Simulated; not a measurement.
The numbers below are computed, except where a source is named.
All-electron atom: Ra+ in [Rn] 7s1 (the NIST ground configuration). Code: a radial shooting solver on a logarithmic mesh with Libxc functionals. Model: scalar-relativistic Kohn-Sham, BLYP, spin-polarised, spherical densities, point nucleus; open shells are filled with parallel spins first (spin-orbit coupling, left out, can overturn this in heavy ions).

Local quantities along the radius. ELF = 1/(1 + alpha^2) is the electron localisation function; alpha = (tau - tau_W)/tau_unif compares the Pauli kinetic energy density with that of the uniform gas (summed over spins); s = |grad rho|/(2 (3 pi^2)^(1/3) rho^(4/3)) is the reduced gradient; 4 pi r^2 rho is in e/bohr; -r V(r) is the screened charge that the Kohn-Sham potential of spin up presents (atomic units). tau is taken from the large components.

r (bohr)     ELF    alpha       s  4 pi r^2 rho  -r V(r)
0.0005686  1.000  0.01810   1.290         8.060    87.72
0.0006673  1.000  0.01881   1.170         10.12    87.66
0.0007831  1.000  0.01968   1.065         12.66    87.59
0.000919   1.000  0.02073  0.9763         15.79    87.50
0.001078   1.000  0.02203  0.9003         19.60    87.40
0.001266   0.999  0.02363  0.8359         24.21    87.28
0.001485   0.999  0.02562  0.7821         29.74    87.15
0.001743   0.999  0.02813  0.7377         36.27    86.99
0.002045   0.999  0.03133  0.7019         43.89    86.80
0.0024     0.999  0.03547  0.6741         52.61    86.58
0.002816   0.998  0.04093  0.6537         62.37    86.33
0.003305   0.998  0.04824  0.6405         73.00    86.03
0.003879   0.997  0.05826  0.6342         84.16    85.69
0.004552   0.995  0.07233  0.6348         95.36    85.29
0.005341   0.991  0.09265  0.6422         105.9    84.83
0.006268   0.985   0.1228  0.6563         114.9    84.30
0.007356   0.972   0.1690  0.6764         121.6    83.69
0.008632   0.945   0.2413  0.7009         125.1    83.00
0.01013    0.887   0.3564  0.7254         125.0    82.21
0.01189    0.776   0.5372  0.7407         121.8    81.31
0.01395    0.609   0.8017  0.7305         116.7    80.28
0.01637    0.442    1.123  0.6739         112.0    79.12
0.01921    0.347    1.372  0.5621         110.7    77.81
0.02254    0.345    1.378  0.4243         115.4    76.34
0.02646    0.433    1.145  0.3188         127.1    74.72
0.03105    0.574   0.8610  0.2805         143.8    72.91
0.03643    0.693   0.6648  0.3018         160.4    70.91
0.04275    0.743   0.5883  0.3586         170.0    68.68
0.05017    0.710   0.6388  0.4268         167.8    66.23
0.05888    0.583   0.8453  0.4737         155.0    63.57
0.0691     0.416    1.185  0.4468         140.1    60.67
0.08108    0.350    1.362  0.3265         134.4    57.57
0.09515    0.442    1.123  0.2180         143.0    54.30
0.1117     0.612   0.7954  0.2187         157.7    50.86
0.131      0.706   0.6449  0.3034         161.8    47.24
0.1538     0.659   0.7198  0.4160         145.0    43.49
0.1805     0.452    1.101  0.4724         116.3    39.64
0.2118     0.299    1.533  0.3446         97.53    35.73
0.2485     0.400    1.224  0.1690         100.2    31.88
0.2916     0.625   0.7742  0.1794         112.0    28.11
0.3422     0.717   0.6276  0.2990         110.9    24.45
0.4016     0.658   0.7208  0.4468         89.79    21.07
0.4713     0.463    1.076  0.5544         61.88    18.01
0.5531     0.318    1.465  0.4942         42.99    15.28
0.649      0.414    1.190  0.3511         35.74    12.89
0.7616     0.614   0.7926  0.3624         32.31    10.77
0.8938     0.650   0.7330  0.4825         26.55    8.879
1.049      0.527   0.9469  0.6077         19.02    7.246
1.231      0.383    1.269  0.6445         12.91    5.890
1.444      0.388    1.256  0.5847         9.355    4.803
1.695      0.548   0.9076  0.5785         7.282    3.949
1.989      0.683   0.6813  0.7005         5.462    3.266
2.334      0.666   0.7087  0.9228         3.625    2.729
2.739      0.491    1.018   1.201         2.105    2.332
3.215      0.304    1.515   1.435         1.134    2.054
3.772      0.307    1.504   1.529        0.6297    1.874
4.427      0.555   0.8958   1.674        0.3725    1.741
5.195      0.844   0.4291   2.185        0.2109    1.603
6.097      0.959   0.2065   3.279        0.1001    1.477
7.154      0.989   0.1069   5.402       0.03668    1.377
8.396      0.996  0.05988   9.758      0.009829    1.298
9.853      0.999  0.03597   19.64      0.001836    1.232
11.56      0.999  0.02290   44.91     0.0002268    1.176

On this mesh the ELF has minima near r = 0.023, 0.081, 0.21, 0.55, 1.2, 3.2 bohr, which separate the shells, and maxima near 0.043 (0.74), 0.13 (0.71), 0.34 (0.72), 0.89 (0.65), 2.0 (0.68).

Self-consistent cycle (total energy in hartree, residual of the potential): 1: -24968.01213, 1e+01; 2: -24974.62044, 7e+00; 3: -24975.51467, 1e+00; 4: -24975.28912, 1e-01; 5: -24975.29844, 7e-02; 6: -24975.30472, 2e-02; 7: -24975.30485, 2e-03; 8: -24975.30485, 4e-04; 9: -24975.30485, 6e-05; 10: -24975.30485, 2e-05; 11: -24975.30485, 1e-06; 12: -24975.30485, 5e-08; 13: -24975.30485, 2e-08.

Run time: the run behind this needed 0.33 s (wall time) on one thread of Arm Neoverse V2. The host was shared with other jobs, which can slow a run.
